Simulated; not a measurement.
Species: Lu4+. Configuration: [Xe] 4f13. Method: scalar-relativistic Kohn-Sham, SCAN, spin-unpolarised, spherical densities, finite nucleus; meta-GGA in the generalised Kohn-Sham scheme; Fermi nuclear charge, rms radius 5.37 fm; computed with a radial shooting solver on a logarithmic mesh with Libxc functionals.

Radial electron density D(r) = 4 pi r^2 rho(r):

| r (bohr) | D(r) (e/bohr) |
|---|---|
| 0.00128 | 9.400 |
| 0.001721 | 14.65 |
| 0.002333 | 22.58 |
| 0.003137 | 33.39 |
| 0.004217 | 47.47 |
| 0.00567 | 64.03 |
| 0.007623 | 80.59 |
| 0.01025 | 92.85 |
| 0.01378 | 96.35 |
| 0.01867 | 90.73 |
| 0.02511 | 85.39 |
| 0.03376 | 94.02 |
| 0.04538 | 117.0 |
| 0.06102 | 129.3 |
| 0.08203 | 112.4 |
| 0.1103 | 98.55 |
| 0.1495 | 114.2 |
| 0.201 | 105.1 |
| 0.2702 | 64.01 |
| 0.3633 | 60.85 |
| 0.4884 | 66.16 |
| 0.6566 | 40.75 |
| 0.8828 | 20.82 |
| 1.196 | 12.43 |
| 1.609 | 5.454 |
| 2.163 | 1.174 |
| 2.908 | 0.09814 |
| 3.909 | 0.002476 |

D(r) has 4 maxima, at r = 0.0131, 0.0596, 0.166, 0.447 bohr, and minima at 0.0253, 0.108, 0.315 bohr, inside which lie 1.92, 11.07, 29.69 electrons.

Run time: the calculation behind this took 0.33 s of wall time on one thread of Intel Xeon Platinum 8259CL. The host was shared with other jobs.
